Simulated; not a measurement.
Fractional charge and spin in the 6d shell of bohrium: the spin-up occupation runs from 3 to 4 and the spin-down occupation from 0 to 1; the fullest corner is Bh+, [Rn] 5f14 7s(up 0.5, down 0.5) 6d(up 4, down 1). All-electron calculation, scalar-relativistic Kohn-Sham, r2SCAN, spin-polarised, spherical densities, finite nucleus; meta-GGA in the generalised Kohn-Sham scheme; Fermi nuclear charge, rms radius of each element as measured or else 0.836 A^(1/3) + 0.57 fm. Program: a radial shooting solver on a logarithmic mesh with Libxc functionals. Energy (eV) above the fullest corner. The planes named below are the two flat planes that join the four corners, with an edge along up + down = one added electron.

\begin{tabular}{lrrrrr}
down \ up & 3 & 3.25 & 3.5 & 3.75 & 4 \\ \hline
0 & 43.164 & 35.127 & 27.758 & 21.046 & 14.979 \\
0.25 & 35.844 & 28.516 & 21.842 & 15.810 & 10.406 \\
0.5 & 29.146 & 22.513 & 16.518 & 11.149 & 6.391 \\
0.75 & 23.068 & 17.113 & 11.781 & 7.057 & 2.927 \\
1 & 17.599 & 12.307 & 7.620 & 3.523 & 0.000 \\
\end{tabular}

Corners above the fullest one (they belong to Bh2+ and the next ion): (up 4, down 0) 14.979 eV, (up 3, down 1) 17.599 eV, (up 3, down 0) 43.164 eV. With half an added electron in each spin the energy lies 0.229 eV from the planes, and with half an added electron in spin up alone -1.314 eV. The planes are only a guide here: the flat-plane condition holds for ground states with one frontier orbital, while this shell is degenerate and averaged over m.

Time and hardware: 25 timed runs behind this took 0.28 to 0.34 s of wall time each (median 0.32 s), on one thread (processor not recorded).
